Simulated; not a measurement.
A short molecular-dynamics run on CH4FNSi (`N=C(F)[SiH3]`).

```yaml
crystal:
  periodic: [false, false, false]
  atoms:
    - {symbol: N, position_ang: [1.825876, 0.189729, -0.497681]}
    - {symbol: C, position_ang: [0.888133, 0.063889, 0.316146]}
    - {symbol: F, position_ang: [1.211102, 0.038241, 1.625163]}
    - {symbol: Si, position_ang: [-0.984919, -0.105753, 0.044680]}
    - {symbol: H, position_ang: [1.479446, 0.197906, -1.453109]}
    - {symbol: H, position_ang: [-1.675812, 1.015734, 0.724151]}
    - {symbol: H, position_ang: [-1.212701, -0.056098, -1.420078]}
    - {symbol: H, position_ang: [-1.438923, -1.400648, 0.605029]}
basis:
  gaussian: {orbitals: def2-SVP}
hamiltonian: {xc: {name: BLYP}}
md: {timestep: 1 fs, n_steps: 20, ensemble: nvt_nose_hoover, temperature: 300, initial_velocities: maxwell_boltzmann, seed: 479}
```

```sh
$ dft run in.yaml --threads 2 --pin off --events-out ev --progress --plain --max-ram 4352MiB
```

```
step  time (fs)  potential energy (eV)  kinetic (eV)  T (K)  conserved (eV)
   0        0.0            -13177.9644        0.2327    300     -13177.7317
   1        1.0            -13177.9518        0.2206    284     -13177.7312
   2        2.0            -13177.9238        0.1933    249     -13177.7305
   3        3.0            -13177.8921        0.1623    209     -13177.7298
   4        4.0            -13177.8666        0.1372    177     -13177.7295
   5        5.0            -13177.8520        0.1225    158     -13177.7296
   6        6.0            -13177.8466        0.1167    151     -13177.7299
   7        7.0            -13177.8450        0.1149    148     -13177.7303
   8        8.0            -13177.8415        0.1112    143     -13177.7305
   9        9.0            -13177.8332        0.1033    133     -13177.7302
  10       10.0            -13177.8253        0.0961    124     -13177.7295
  11       11.0            -13177.8281        0.0994    128     -13177.7291
  12       12.0            -13177.8475        0.1186    153     -13177.7295
  13       13.0            -13177.8777        0.1480    191     -13177.7303
  14       14.0            -13177.9055        0.1752    226     -13177.7311
  15       15.0            -13177.9191        0.1888    243     -13177.7314
  16       16.0            -13177.9150        0.1853    239     -13177.7310
  17       17.0            -13177.8988        0.1701    219     -13177.7302
  18       18.0            -13177.8820        0.1542    199     -13177.7295
  19       19.0            -13177.8754        0.1481    191     -13177.7292
  20       20.0            -13177.8835        0.1560    201     -13177.7296
```

Velocities are drawn at the set temperature; a run this short doesn't reach equilibrium.

Frames (Å, forces in eV/Å):

```xyz
8
time=0.0 fs
N     1.826    0.190   -0.498    1.299    0.148   -0.518
C     0.888    0.064    0.316   -0.769   -0.081    0.196
F     1.211    0.038    1.625    0.106   -0.034    0.988
Si   -0.985   -0.106    0.045   -0.108   -0.012    0.031
H     1.479    0.198   -1.453   -0.149    0.014   -0.640
H    -1.676    1.016    0.724   -0.162    0.191    0.115
H    -1.213   -0.056   -1.420   -0.096    0.003   -0.265
H    -1.439   -1.401    0.605   -0.121   -0.229    0.094
8
time=1.0 fs
N     1.829    0.187   -0.495    0.991    0.133   -0.338
C     0.879    0.070    0.312   -0.172   -0.103    0.200
F     1.210    0.037    1.624   -0.020   -0.023    0.901
Si   -0.983   -0.105    0.047   -0.112   -0.430   -0.545
H     1.476    0.199   -1.447   -0.131    0.019   -0.753
H    -1.644    1.007    0.717   -0.428    0.527    0.344
H    -1.229   -0.058   -1.439   -0.019   -0.010    0.126
H    -1.421   -1.413    0.607   -0.109   -0.114    0.065
8
time=2.0 fs
N     1.833    0.185   -0.493    0.541    0.124   -0.406
C     0.870    0.075    0.309    0.476   -0.125    0.167
F     1.209    0.036    1.623   -0.144   -0.010    0.800
Si   -0.981   -0.105    0.048   -0.185   -0.795   -1.006
H     1.471    0.200   -1.447   -0.015    0.019   -0.564
H    -1.615    1.003    0.712   -0.634    0.781    0.522
H    -1.246   -0.059   -1.456    0.055   -0.019    0.462
H    -1.405   -1.426    0.610   -0.093    0.025    0.026
8
time=3.0 fs
N     1.837    0.183   -0.491    0.023    0.122   -0.632
C     0.861    0.081    0.306    1.124   -0.149    0.117
F     1.208    0.035    1.622   -0.262    0.006    0.687
Si   -0.979   -0.106    0.050   -0.353   -0.994   -1.269
H     1.466    0.201   -1.454    0.160    0.012   -0.189
H    -1.593    1.007    0.713   -0.731    0.862    0.594
H    -1.263   -0.061   -1.469    0.117   -0.023    0.705
H    -1.389   -1.438    0.613   -0.079    0.163   -0.012
8
time=4.0 fs
N     1.842    0.181   -0.489   -0.468    0.129   -0.860
C     0.853    0.086    0.302    1.726   -0.177    0.073
F     1.207    0.033    1.622   -0.366    0.024    0.569
Si   -0.978   -0.106    0.051   -0.607   -0.965   -1.306
H     1.462    0.202   -1.462    0.329    0.003    0.190
H    -1.578    1.018    0.720   -0.703    0.729    0.535
H    -1.278   -0.063   -1.475    0.161   -0.022    0.839
H    -1.375   -1.449    0.617   -0.071    0.278   -0.041
8
time=5.0 fs
N     1.846    0.179   -0.489   -0.857    0.140   -0.969
C     0.846    0.091    0.299    2.242   -0.208    0.048
F     1.206    0.032    1.622   -0.455    0.044    0.449
Si   -0.976   -0.107    0.051   -0.902   -0.730   -1.141
H     1.461    0.204   -1.468    0.439   -0.005    0.436
H    -1.570    1.037    0.731   -0.577    0.421    0.370
H    -1.292   -0.066   -1.473    0.183   -0.017    0.862
H    -1.361   -1.458    0.619   -0.073    0.356   -0.055
8
time=6.0 fs
N     1.849    0.177   -0.488   -1.096    0.154   -0.910
C     0.841    0.097    0.296    2.633   -0.245    0.051
F     1.204    0.031    1.622   -0.525    0.064    0.332
Si   -0.975   -0.108    0.051   -1.171   -0.372   -0.828
H     1.465    0.205   -1.470    0.466   -0.009    0.483
H    -1.567    1.060    0.746   -0.403    0.030    0.152
H    -1.304   -0.068   -1.463    0.181   -0.008    0.770
H    -1.347   -1.463    0.621   -0.084    0.386   -0.051
8
time=7.0 fs
N     1.852    0.176   -0.489   -1.166    0.166   -0.683
C     0.838    0.102    0.293    2.870   -0.287    0.084
F     1.202    0.030    1.623   -0.572    0.085    0.224
Si   -0.974   -0.109    0.051   -1.355    0.021   -0.421
H     1.473    0.206   -1.467    0.406   -0.006    0.323
H    -1.568    1.083    0.763   -0.230   -0.350   -0.066
H    -1.314   -0.071   -1.445    0.151    0.004    0.568
H    -1.335   -1.464    0.623   -0.104    0.367   -0.029
8
time=8.0 fs
N     1.854    0.174   -0.489   -1.068    0.178   -0.335
C     0.838    0.106    0.290    2.930   -0.335    0.144
F     1.200    0.029    1.623   -0.594    0.105    0.128
Si   -0.974   -0.110    0.051   -1.421    0.388    0.036
H     1.485    0.208   -1.462    0.276    0.003    0.001
H    -1.571    1.103    0.779   -0.086   -0.658   -0.246
H    -1.323   -0.073   -1.422    0.095    0.018    0.263
H    -1.323   -1.462    0.624   -0.131    0.301    0.009
8
time=9.0 fs
N     1.855    0.173   -0.490   -0.832    0.188    0.028
C     0.840    0.111    0.287    2.801   -0.388    0.226
F     1.198    0.028    1.624   -0.590    0.124    0.050
Si   -0.974   -0.111    0.051   -1.366    0.696    0.507
H     1.500    0.209   -1.456    0.117    0.015   -0.379
H    -1.575    1.117    0.793    0.016   -0.867   -0.373
H    -1.331   -0.075   -1.396    0.015    0.033   -0.117
H    -1.313   -1.457    0.626   -0.161    0.198    0.059
8
time=10.0 fs
N     1.855    0.171   -0.491   -0.511    0.204    0.246
C     0.844    0.115    0.284    2.484   -0.446    0.322
F     1.195    0.027    1.625   -0.557    0.141   -0.008
Si   -0.975   -0.112    0.050   -1.208    0.927    0.936
H     1.516    0.210   -1.454   -0.014    0.025   -0.654
H    -1.579    1.122    0.803    0.073   -0.970   -0.441
H    -1.338   -0.077   -1.372   -0.076    0.046   -0.515
H    -1.304   -1.451    0.628   -0.191    0.072    0.114
8
time=11.0 fs
N     1.855    0.170   -0.492   -0.156    0.228    0.171
C     0.850    0.118    0.281    1.994   -0.505    0.430
F     1.192    0.026    1.625   -0.499    0.156   -0.043
Si   -0.976   -0.113    0.051   -0.984    1.065    1.248
H     1.532    0.212   -1.458   -0.070    0.026   -0.673
H    -1.582    1.118    0.809    0.086   -0.968   -0.450
H    -1.347   -0.079   -1.353   -0.155    0.054   -0.846
H    -1.297   -1.443    0.631   -0.216   -0.057    0.163
8
time=12.0 fs
N     1.855    0.169   -0.493    0.210    0.263   -0.215
C     0.858    0.122    0.279    1.369   -0.561    0.543
F     1.189    0.025    1.626   -0.420    0.169   -0.057
Si   -0.977   -0.113    0.051   -0.736    1.090    1.360
H     1.547    0.214   -1.469   -0.052    0.014   -0.411
H    -1.584    1.105    0.810    0.054   -0.862   -0.398
H    -1.357   -0.080   -1.341   -0.195    0.054   -1.018
H    -1.292   -1.436    0.636   -0.231   -0.166    0.196
8
time=13.0 fs
N     1.856    0.168   -0.494    0.586    0.302   -0.770
C     0.867    0.125    0.277    0.672   -0.611    0.651
F     1.185    0.024    1.627   -0.324    0.178   -0.052
Si   -0.979   -0.113    0.052   -0.499    0.980    1.223
H     1.561    0.216   -1.483   -0.001   -0.007    0.008
H    -1.586    1.083    0.808   -0.025   -0.653   -0.285
H    -1.369   -0.081   -1.340   -0.178    0.045   -0.978
H    -1.289   -1.431    0.642   -0.232   -0.236    0.204
8
time=14.0 fs
N     1.856    0.167   -0.495    0.963    0.335   -1.285
C     0.876    0.127    0.276   -0.020   -0.649    0.735
F     1.181    0.024    1.627   -0.219    0.185   -0.035
Si   -0.981   -0.112    0.054   -0.284    0.725    0.858
H     1.576    0.218   -1.498    0.031   -0.027    0.401
H    -1.588    1.055    0.803   -0.150   -0.346   -0.113
H    -1.382   -0.081   -1.347   -0.105    0.030   -0.742
H    -1.289   -1.427    0.651   -0.216   -0.252    0.180
8
time=15.0 fs
N     1.858    0.167   -0.498    1.302    0.353   -1.580
C     0.886    0.129    0.275   -0.627   -0.673    0.768
F     1.178    0.023    1.628   -0.110    0.189   -0.013
Si   -0.983   -0.111    0.056   -0.091    0.345    0.348
H     1.591    0.219   -1.508    0.019   -0.040    0.628
H    -1.592    1.024    0.797   -0.312    0.031    0.106
H    -1.397   -0.081   -1.362    0.005    0.011   -0.382
H    -1.290   -1.427    0.661   -0.186   -0.216    0.126
8
time=16.0 fs
N     1.860    0.167   -0.501    1.553    0.350   -1.548
C     0.895    0.130    0.275   -1.082   -0.681    0.724
F     1.174    0.023    1.628   -0.003    0.192    0.007
Si   -0.985   -0.110    0.058    0.080   -0.096   -0.188
H     1.606    0.221   -1.513   -0.046   -0.040    0.614
H    -1.598    0.993    0.792   -0.485    0.422    0.335
H    -1.411   -0.080   -1.381    0.126   -0.006    0.007
H    -1.293   -1.428    0.673   -0.143   -0.139    0.050
8
time=17.0 fs
N     1.863    0.167   -0.506    1.681    0.324   -1.163
C     0.903    0.131    0.276   -1.349   -0.672    0.584
F     1.170    0.022    1.629    0.099    0.193    0.020
Si   -0.987   -0.109    0.059    0.206   -0.495   -0.633
H     1.620    0.221   -1.512   -0.155   -0.027    0.358
H    -1.609    0.966    0.790   -0.623    0.737    0.518
H    -1.425   -0.080   -1.399    0.234   -0.020    0.353
H    -1.298   -1.430    0.685   -0.094   -0.041   -0.038
8
time=18.0 fs
N     1.867    0.167   -0.511    1.670    0.280   -0.499
C     0.910    0.131    0.277   -1.433   -0.647    0.353
F     1.166    0.022    1.629    0.196    0.192    0.024
Si   -0.989   -0.109    0.061    0.250   -0.740   -0.894
H     1.634    0.222   -1.507   -0.289   -0.003   -0.066
H    -1.626    0.947    0.793   -0.668    0.887    0.593
H    -1.436   -0.080   -1.414    0.317   -0.030    0.613
H    -1.304   -1.434    0.696   -0.043    0.059   -0.125
8
time=19.0 fs
N     1.873    0.168   -0.517    1.525    0.229    0.248
C     0.915    0.131    0.278   -1.370   -0.609    0.054
F     1.162    0.022    1.630    0.285    0.191    0.018
Si   -0.990   -0.108    0.062    0.188   -0.772   -0.929
H     1.644    0.223   -1.503   -0.413    0.021   -0.487
H    -1.650    0.935    0.802   -0.587    0.830    0.526
H    -1.444   -0.080   -1.423    0.368   -0.034    0.769
H    -1.310   -1.436    0.707    0.004    0.142   -0.199
8
time=20.0 fs
N     1.880    0.168   -0.522    1.254    0.186    0.816
C     0.920    0.130    0.280   -1.215   -0.561   -0.276
F     1.159    0.022    1.631    0.366    0.188    0.003
Si   -0.992   -0.108    0.063    0.037   -0.611   -0.758
H     1.650    0.224   -1.504   -0.482    0.034   -0.683
H    -1.679    0.932    0.816   -0.388    0.601    0.337
H    -1.448   -0.081   -1.425    0.385   -0.034    0.815
H    -1.316   -1.437    0.715    0.043    0.197   -0.253
```

Run time 20 s (2 threads of an Arm Neoverse V2 on a shared host); peak host memory 0.1 GiB.
